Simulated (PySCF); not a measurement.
Some computed properties have been withheld. Give your best values.

C2H13Si4 (doublet state).
Z-matrix (Å and degrees, GFN2-xTB geometry), rows numbered from 1:
```
C 
C   1  1.4483
Si  2  1.9513  1  108.02
Si  3  2.3162  2  109.30  1   -61.93
Si  4  2.3276  3  120.89  2    -9.24
Si  5  2.3155  4  117.33  3  -170.59
H   1  1.0727  2  120.48  3   -81.67
H   1  1.0727  2  120.81  3    89.63
H   2  1.0890  1  112.09  3  -119.54
H   2  1.0888  1  112.13  3   117.49
H   3  1.4700  2  104.69  1    62.14
H   3  1.4745  2  107.18  1   173.19
H   4  1.4743  3  108.81  2   116.92
H   4  1.4760  3  107.01  2  -132.85
H   5  1.4752  4  108.11  3   -46.05
H   5  1.4737  4  109.52  3    65.32
H   6  1.4655  5  111.69  4   -73.00
H   6  1.4658  5  114.39  4   166.40
H   6  1.4654  5  111.17  4    45.88
```

```json
{"property": "point group of the GFN2-xTB geometry", "level": "GFN2-xTB", "value": "?"}
{"property": "rotational constants A, B, C of the GFN2-xTB geometry", "level": "GFN2-xTB", "value": "2.872, 0.577, 0.507 GHz"}
{"property": "isotropic g value", "level": "unrestricted B3LYP/pcH-1, mean-field spin–orbit", "value": "?"}
{"property": "spin squared ⟨S²⟩", "level": "unrestricted B3LYP/pcH-1", "value": "0.754"}
{"property": "largest isotropic hyperfine couplings (means over sets of like nuclei)", "level": "unrestricted B3LYP/pcH-1, mean-field spin–orbit", "value": "?"}
```

The electronic properties come from PySCF, for the isolated species, density fitting. One conformer (not necessarily the lowest) at the GFN2-xTB geometry, without solvent or vibrations. GFN2-xTB frequencies show an imaginary mode (30i cm⁻¹), so this geometry is no minimum at that level. Hyperfine couplings depend on the geometry, which wasn't re-optimised at a DFT level. Couplings of like nuclei are plain means over topologically equivalent atoms, as if these changed places fast (by rotation of a methyl-like group, say); in this geometry the members of some sets differ.

(1) Give the isotropic g value.

(2) The largest isotropic hyperfine couplings (means over sets of like nuclei)?

(3) The point group of the GFN2-xTB geometry?

## Answers

(1) 2.00253.

(2) 29Si -165.8 (Si3), 13C +83.9 (C1), 1H -59.9 (H7/H8), 1H +47.6 (H9/H10), 13C -29.6 (C2) MHz.

(3) C1.

With B = h/(8π²I), that is 505.379 GHz u Å² over I, the principal moments of inertia are 176.0, 875.8 and 996.3 u Å² (most abundant isotopes); the inertial defect Ic − Ia − Ib is -55.5 u Å² (zero for a rigid planar frame, negative otherwise). At 9.50 GHz, hν = g·μB·B₀ (B₀ the magnetic field) puts the centre of the isotropic spectrum, to first order, at 338.9 mT. g_iso is shifted by about +210 ppm from the free-electron value 2.002319. ⟨S²⟩ is 0.004 above the pure-spin value S(S + 1) = 0.75. The rotational constants make it an asymmetric top with κ = (2B − A − C)/(A − C) = -0.94, nearer the prolate limit (−1).

Time and hardware: the PySCF run behind this (19 atoms in its input) needed 3.4 min (wall time) on one thread of Arm Neoverse N1, with a peak memory of 1.1 GiB. The host was shared, so the time is rough.
